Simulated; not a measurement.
Results of a calculation; reference values are marked as such.
Effect of the nuclear size on neutral moscovium, [Rn] 5f14 6d10 7s2 7p3. Level of theory: Dirac Kohn-Sham, relativistic LDA (MacDonald-Vosko exchange, VWN5 correlation), spin-unpolarised, spherical densities, finite nucleus; open shells are shared between the two j in proportion to 2j + 1; Fermi nuclear charge, rms radius 6.1 fm (a radial shooting solver on a logarithmic mesh with Libxc functionals). The rms radius is varied about that value; shifts are against it.

| rms radius (fm) | total energy shift (eV) | density at nucleus (e/bohr^3) | 1s1/2 shift (meV) | 2s1/2 shift (meV) | 6s1/2 shift (meV) | 6p1/2 shift (meV) | 7s1/2 shift (meV) | 7p1/2 shift (meV) | 7p3/2 shift (meV) |
|---|---|---|---|---|---|---|---|---|---|
| 5.2674 | -928 | 5.208e+07 | -323000 | -71300 | -387 | -60.2 | -55.0 | -3.90 | 2.64 |
| 5.8228 | -312 | 4.714e+07 | -108000 | -23900 | -130 | -20.3 | -18.4 | -1.32 | 0.890 |
| 6.1036 | 0 | 4.498e+07 | 0.000 | 0.000 | 0.000 | 0.000 | 0.000 | 0.000 | 0.000 |
| 6.598 | 550 | 4.162e+07 | 191000 | 42100 | 229 | 35.9 | 32.4 | 2.33 | -1.57 |
| 6.8421 | 821 | 4.014e+07 | 286000 | 62900 | 342 | 53.7 | 48.4 | 3.49 | -2.35 |

Slopes of the eigenvalues against <r^2> in GHz/fm^2, as finite differences over the two radii next to the reference (eigenvalue slopes, not the field-shift constants of lines): 1s1/2 7520000, 2s1/2 1660000, 6s1/2 9010, 6p1/2 1410, 7s1/2 1280, 7p1/2 91.7, 7p3/2 -61.8.

Cost: 5 timed runs behind this took 0.36 to 0.38 s of wall time each (median 0.37 s), on one thread (processor not recorded).
